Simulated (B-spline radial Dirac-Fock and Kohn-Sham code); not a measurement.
Calculated with a radial B-spline solver, using multi-electron Dirac-Fock with separately optimised hole states, Breit and Lamb-shift corrections added in first order. Electron correlation is not included.

Q: An atom or ion in its tabulated ground configuration has these computed binding energies (the last is its least bound level). Which is it?

```
level  binding energy (eV)
   1s             156161.7
   2s              35981.8
2p1/2              35064.7
2p3/2              28581.6
3p1/2              13364.2
3p3/2              11669.9
   3d              11008.0
```

A: No⁸⁰⁺: Z = 102 with 22 electrons, [Ar] 3d4. The hydrogen-like estimate √(E/Ry) = 107.1 for the K level lies 5.1 above Z (screening lowers it, relativity raises it); the outermost level, at 11008.0 eV, fixes the charge.

Q: Identify the element and charge state from the binding energies below (tabulated ground configuration; the least bound level is included).

```csv
level,binding energy (eV)
K,145310.6
L1,30963.8
L2,30024.8
L3,24244.4
M5,7759.0
N1,4842.2
"N4,5",3848.4
```

A: Fm⁵⁹⁺: Z = 100 with 41 electrons, [Kr] 4d5. The hydrogen-like estimate √(E/Ry) = 103.3 for the K level lies 3.3 above Z (screening lowers it, relativity raises it); the outermost level, at 3848.4 eV, fixes the charge.
